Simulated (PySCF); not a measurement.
# Unknown compound

The spectra below were simulated for a compound C₄HF₃O₂.

¹H NMR (600 MHz, computed): δ 6.66 (br s, 1H).

¹³C{¹H} NMR (computed): δ 155.5 (C), 123.3 (C), 82.7 (C), 78.6 (C).

Calculated, not measured (PySCF 2.14.0 with density-fitted response routines): geometry: GFN2-xTB, shielding tensors at PBE0/pcSseg-1 (GIAO). In vacuum, one conformer, no relativistic terms, equivalent nuclei averaged.

Scale: TMS for ¹H (σ = 31.72 ppm) and ¹³C (σ = 186.93 ppm) (reference shieldings calculated alike).

Q: Deduce the structure.

A: 
1. Rings plus π bonds: 3 (no ring in the answer).
2. 4 carbon signals for 4 carbons: no two carbons are equivalent.
3. Carbon types of the structure: 4 × C, leaving 1 H on heteroatoms.
4. δC 155.5: carboxylic acid carbon; lone-pair donation from the attached heteroatom keeps it upfield of a ketone carbonyl.
5. δC 123.3: CF3 carbon; 3 electronegative neighbours deshield it.
6. δC 82.7, 78.6: alkyne carbon; the triple bond shields along its axis, which puts it between sp3 and sp2 carbons.
7. δH 6.66: hydrogen on an acid hydroxyl oxygen; exchangeable, gas-phase position.

Structure: `O=C(O)C#CC(F)(F)F`.

This is the structure that produced the data.

The OH or NH signal is concentration- and solvent-dependent in practice; the value given is the gas-phase one. Splittings by ¹⁹F in the carbon and heteronuclear signals aren't shown, as no couplings were computed. Shifts are as computed. Against solution values, carbons near 30 ppm lie about +3 ppm off and those near 130 ppm about +5 ppm. Of 1211 compounds with measured shifts, 218 miss one by over three times the rms of a fit or turn the order of signals round; such compounds aren't used in these exercises. The C=O carbon of an acid or of an amide with N–H lies up to 10 ppm further downfield in solution, through hydrogen bonding that the calculation lacks.

Timing: the PBE0/pcSseg-1 NMR shielding run behind this (10 atoms in its input) took 14 s of wall time on one thread of AMD EPYC 9R14, with a peak memory of 0.72 GiB. The host was shared, so the time is rough.
